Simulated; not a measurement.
## A saddle search, step by step

C$_{2}$H$_{7}$BFN, singlet, revPBE-D4/def2-SVPD. Settings; a guess of the unstable mode was typed too, and convergence needs a confirmed negative curvature besides the force tolerance:

```yaml
hamiltonian: {xc: {name: revPBE}, dispersion: d4}
saddle:
  f_tol: 0.1
  max_steps: 40
```

Start:

```
atom    x (Å)    y (Å)    z (Å)
  B1  -0.6133  -0.1210  -0.9897
  H2  -0.4250  -1.4456  -0.8334
  N3  -0.2854   0.6112   0.1928
  C4  -0.2458  -0.0824   1.5321
  C5   0.5955   0.6778  -0.7350
  H6   0.2314  -1.0490  -1.3710
  F7  -1.5553   0.1548  -1.9698
  H8   0.2930   0.6599   2.2550
  H9  -1.0707  -0.4089   1.8631
 H10   0.4897  -0.9103   1.5262
 H11   0.7881   1.6383  -1.1670
 H12   1.7079   0.2100  -0.3830
```

| step | energy less the last (meV) | largest force component (eV/Å) |
| --- | --- | --- |
| 1 | 2005.1 | 10.727 |
| 2 | 447.3 | 4.594 |
| 3 | 77.6 | 1.706 |
| 4 | 17.6 | 0.596 |
| 5 | 3.3 | 0.152 |
| 6 | 1.0 | 0.113 |
| 7 | 0.6 | 0.069 |
| 8 | 0.0 | 0.005 |

Step 7, positions (Å) and forces (eV/Å):

| atom | x | y | z | Fx | Fy | Fz |
| --- | --- | --- | --- | --- | --- | --- |
| B1 | -0.613 | -0.093 | -1.056 | -0.030 | 0.042 | 0.048 |
| H2 | -0.478 | -1.426 | -0.837 | 0.002 | -0.023 | -0.003 |
| N3 | -0.361 | 0.554 | 0.237 | 0.011 | -0.020 | -0.069 |
| C4 | -0.168 | -0.060 | 1.540 | -0.015 | 0.004 | 0.017 |
| C5 | 0.742 | 0.712 | -0.681 | 0.027 | -0.013 | 0.035 |
| H6 | 0.213 | -1.108 | -1.393 | 0.007 | -0.005 | -0.007 |
| F7 | -1.614 | 0.103 | -1.985 | -0.001 | -0.009 | -0.010 |
| H8 | 0.217 | 0.691 | 2.260 | 0.000 | -0.003 | -0.005 |
| H9 | -1.139 | -0.437 | 1.914 | 0.010 | -0.001 | 0.008 |
| H10 | 0.557 | -0.909 | 1.518 | 0.004 | 0.003 | -0.001 |
| H11 | 0.853 | 1.701 | -1.154 | 0.012 | 0.021 | -0.003 |
| H12 | 1.701 | 0.206 | -0.444 | -0.029 | 0.004 | -0.008 |

Last step (8):

```csv
atom,x (Å),y (Å),z (Å)
B1,-0.6216,-0.0957,-1.0520
H2,-0.4700,-1.4331,-0.8583
N3,-0.3599,0.5473,0.2369
C4,-0.1691,-0.0560,1.5452
C5,0.7418,0.7061,-0.6797
H6,0.2211,-1.0897,-1.4071
F7,-1.6235,0.1028,-1.9798
H8,0.2106,0.7015,2.2602
H9,-1.1379,-0.4364,1.9204
H10,0.5614,-0.9007,1.5298
H11,0.8606,1.6973,-1.1488
H12,1.6966,0.1912,-0.4466
```

Hardware: 4 CPU threads of an Arm Neoverse V1, shared host. Wall time about 100 s.
